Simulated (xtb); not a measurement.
xtb input (GFN2-xTB):

```bash
xtb mol.xyz --gfn 2 --ohess tight --chrg 0 --uhf 2
```
mol.xyz:
```
3

Sn    -0.01794427     0.03889566     1.09882297
I      1.07594852    -1.82143954    -0.57253701
I     -1.05368792     1.89605180    -0.58883617
```

End of the output:

```
   ------------------------------------------------------------------------
       1     64.63    -1.28520 ( 73.63%)    -0.98042 ( 26.37%)    -1.20482
       2    135.52    -0.85457 ( 98.18%)    -0.76113 (  1.82%)    -0.85287
       3    178.76    -0.69807 ( 99.39%)    -0.67910 (  0.61%)    -0.69795
   ------------------------------------------------------------------------

   temp. (K)  partition function   enthalpy   heat capacity  entropy
                                   cal/mol     cal/K/mol   cal/K/mol   J/K/mol
 298.15  VIB   13.5                 1297.874      5.478      9.243
         ROT  0.742E+06              888.752      2.981     29.844
         INT  0.999E+07             2186.626      8.459     39.086
         TR   0.696E+28             1481.254      4.968     43.618
         TOT                        3667.8803    13.4267    82.7046   346.0360

       T/K    H(0)-H(T)+PV         H(T)/Eh          T*S/Eh         G(T)/Eh
   ------------------------------------------------------------------------
    298.15    0.584514E-02    0.670835E-02    0.392956E-01   -0.325873E-01
   ------------------------------------------------------------------------

         :::::::::::::::::::::::::::::::::::::::::::::::::::::
         ::                  THERMODYNAMIC                  ::
         :::::::::::::::::::::::::::::::::::::::::::::::::::::
         :: total free energy          -9.805140108341 Eh   ::
         ::.................................................::
         :: total energy               -9.772552839148 Eh   ::
         :: zero point energy           0.000863207665 Eh   ::
         :: G(RRHO) w/o ZPVE           -0.033450476858 Eh   ::
         :: G(RRHO) contrib.           -0.032587269193 Eh   ::
         :::::::::::::::::::::::::::::::::::::::::::::::::::::

optimized geometry written to: xtbopt.xyz

           -------------------------------------------------
          | TOTAL ENERGY               -9.772552839148 Eh   |
          | TOTAL ENTHALPY             -9.765844492224 Eh   |
          | TOTAL FREE ENERGY          -9.805140108341 Eh   |
          | GRADIENT NORM               0.000117637424 Eh/α |
          | HOMO-LUMO GAP               1.497261858518 eV   |
           -------------------------------------------------

------------------------------------------------------------------------
------------------------------------------------------------------------
 total:
 SCF:
 ANC optimizer:
 analytical hessian:
```
